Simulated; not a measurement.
# One elementary step

Start structure (C2H8OSi, closed shell), relaxed at PBE0-D4/def2-TZVP:

Si1  (-0.483, -0.219, 0.100)
O2  (-0.514, -1.796, -0.406)
H3  (-1.772, 0.114, 0.780)
C4  (0.906, 0.081, 1.310)
C5  (-0.288, 0.801, -1.440)
H6  (-0.698, -2.468, 0.250)
H7  (0.916, 1.127, 1.631)
H8  (1.875, -0.145, 0.858)
H9  (0.797, -0.537, 2.205)
H10  (-0.273, 1.868, -1.201)
H11  (0.646, 0.554, -1.951)
H12  (-1.112, 0.619, -2.134)
(Å)

The step: C₂H₈OSi (C[SiH](C)O) → C₂H₆Si (C[Si]C) + H₂O (still joined by a long Si–O bond); bonds formed: O2–H3; bonds broken: Si1–H3; bonds weakened to dative contacts: Si1–O2. Basis: def2-TZVPP and def2-QZVPP; cores frozen in the correlated methods. Extrapolation: Hartree–Fock as exp(−7.88 √X), correlation as X^−2.97. Energies below are by CCSD(T) at an estimated basis limit (MP2 extrapolated from triple and quadruple zeta, plus CCSD(T) − MP2 in triple zeta).

**Question.** What are the electronic barrier and the energy of the step, from the start structure to the end structure? (To be estimated.)

**Answer.** Computed: Barrier 3.670 eV; step energy 2.902 eV (uphill); reverse barrier, their difference, 0.768 eV. Barrier and step energy count from the start structure, the reverse barrier from the end structure.

The saddle point: One imaginary mode of 1421i cm⁻¹.
```
  pair  start (Å)  saddle (Å)  end (Å)
 O2–H3       2.58        1.23     0.96
Si1–O2       1.66        1.93     2.09
Si1–H3       1.50        1.65     2.54
```

Zero-point energy (harmonic, PBE0-D4): ZPE is 2.614 eV at the start and 2.515 eV at the saddle, so the barrier goes from 3.670 to 3.572 eV.

First-order rate constant out of the start structure at 898 K by transition-state theory, with harmonic vibrational free energies alone and no tunnelling: ΔA‡ = 3.570 eV, so k = (kB T/h) exp(−ΔA‡/kB T) ≈ 10^-7 s⁻¹ (an order of magnitude at best: rotation, the number of equivalent paths and anharmonicity are left out).

T1 diagnostic: at most 0.014. The restricted Hartree–Fock reference is unstable towards an unrestricted one at one or more of these structures.

Losses and insertions of silylenes and their heavier kin drive the gas-phase chemistry of silicon and germanium vapour deposition.

For scale, one of the runs: CCSD(T)/def2-TZVPP, 247 basis functions, launched by `dft run in.yaml --threads 4 --pin off --events-out ev --progress --plain --max-ram 9574MiB`. Hardware: 4 CPU threads of an Arm Neoverse V1, shared host. Wall time 120 s; peak host memory 5.1 GiB.
